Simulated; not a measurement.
Breaking the B1–H2 bond in CH7BO (SMILES BC.O) (multiplicity 1 held, fragments rigid). Energies count from the point at 1.203 Å.
Geometry at that point (charge 0, multiplicity 1):
```xyz
10

B      0.6723    -0.2446    -0.2317
H      1.3179    -0.9794     0.4684
H      1.3260     0.5245    -0.8949
C     -0.6425    -0.8307    -0.9008
H     -1.2709    -0.0731    -1.3842
H     -1.2691    -1.3956    -0.2049
H     -0.3490    -1.5258    -1.6952
O      0.0480     0.8538     1.0272
H     -0.4528     1.5601     0.5970
H      0.8072     1.2659     1.4600
```

Restricted levels (R-, RO-) in cc, def2 and unpolarised 6-31G sets keep to the state of the molecule at rest. U- levels take the lowest unrestricted solution at each point, which mixes spins at long bonds. Active spaces are followed from a long bond inwards. Curves can end on different states.

Frozen-core correlation.

The values were computed with an electronic-structure code. Each number belongs to the level named beside it.

Energies in kcal/mol.

```tsv
R (Å)	U-HF/cc-pVDZ	R-MP2/cc-pVDZ	CASSCF(2,2)/cc-pVDZ	SC-NEVPT2 on CASSCF(2,2)/cc-pVDZ	FIC-NEVPT4(SD) on CASSCF(2,2)/cc-pVDZ	FIC-MRCISD+Q on CASSCF(2,2)/cc-pVDZ
0.962	26.1	26.8	28.6	27.9	27.3	27.1
1.083	5.6	6.0	6.9	6.5	6.2	6.2
1.203	0.0	0.0	0.0	0.0	0.0	0.0
1.323	2.7	2.4	1.3	1.7	2.0	2.1
1.443	9.9	9.3	6.9	7.9	8.5	8.6
1.624	24.4	23.5	18.9	20.9	21.9	22.1
1.804	40.3	39.2	32.1	35.0	36.4	36.6
2.105	64.2	63.9	52.3	56.5	58.4	58.7
2.406	76.6	85.0	68.4	73.4	75.7	76.0
2.767	83.0	105.3	81.7	87.4	90.0	90.4
3.248	85.9	124.9	91.1	97.3	100.1	100.5
3.849	86.8	139.8	95.0	101.7	104.5	104.8
```

Doubts at one or more of the structures used: a spin-contaminated determinant (U-HF/cc-pVDZ); a restricted determinant that unrestricted orbitals would lower (R-MP2/cc-pVDZ).
